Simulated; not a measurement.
Total energies of cis-Ru(CN)2(CO)4 (RuC₆N₂O₄) from the program at PBE0-D4/def2-TZVP, gas phase (1 Eh = 27.2114 eV = 2625.5 kJ/mol). The reference geometry is relaxed at PBE-D4/def2-SVP.

Cartesian coordinates in Å:
```
Ru 0.0212 -0.0082 0.1617
C -0.3123 -1.3564 -1.3545
N -0.5022 -2.1522 -2.1984
C 0.3360 1.3722 1.5182
O 0.5196 2.1998 2.2940
C -0.0287 1.4877 -1.2481
N -0.0517 2.3656 -2.0294
C 0.0476 -1.5200 1.4101
O 0.0587 -2.4225 2.1212
C 1.9149 -0.1787 -0.3264
O 2.9978 -0.2733 -0.6840
C -1.9319 0.1853 0.1959
O -3.0690 0.3007 0.1397
```

| state | geometry | energy (Eh) |
| --- | --- | --- |
| charge 0 singlet | reference | -733.57723 |
| charge 1 doublet | reference | -733.19423 |
| charge 0 triplet | relaxed at PBE-D4/def2-SVP | -733.45611 |
| free Ru atom (quintet) | – | -94.79423 |
| free C atom (triplet) | – | -37.80537 |
| free N atom (quartet) | – | -54.54382 |
| free O atom (triplet) | – | -75.01860 |

In the def2 sets Ru takes a core potential; there is no spin–orbit coupling. Single mean-field runs in def2-TZVP are fitted with def2-universal-jkfit.

(1) Work out the vertical ionisation energy to the doublet.

(2) Which of the charge 0 states is lowest, and how far above it are the others?

(3) What is the binding energy per atom against free atoms?

(1) E(charge 1 doublet) − E(charge 0 singlet) = -733.19423 − (-733.57723) = 0.38300 Eh = 10.42 eV. For comparison, −ε of the highest occupied level is 8.76 eV at this level, 1.66 eV less.

(2) The singlet. triplet: -733.45611 − (-733.57723) = 0.12112 Eh = 318.0 kJ/mol. A quintet, which d6 allows, wasn't run and may lie lower.

(3) Atoms: 1 × (-94.79423) + 6 × (-37.80537) + 2 × (-54.54382) + 4 × (-75.01860) = -730.78849 Eh. Binding: -730.78849 − (-733.57723) = 2.78874 Eh = 75.89 eV, or 5.84 eV for each of 13 atoms (no zero-point energy, no counterpoise term).

Run times: 3 timed runs behind this (PBE0-D4/def2-TZVP single point; inputs of 13 atoms) needed 3.6 to 9 s of wall time each, on one NVIDIA H100 GPU, with 2 threads of AMD EPYC 7R13. Launch command: `dft run in.yaml --threads 2 --pin off --events-out ev --progress --plain --max-ram 22528MiB --backend cuda --devices 0, --max-vram 18GiB`. The hosts and some GPUs were shared, so the times are rough. The program was a development build.
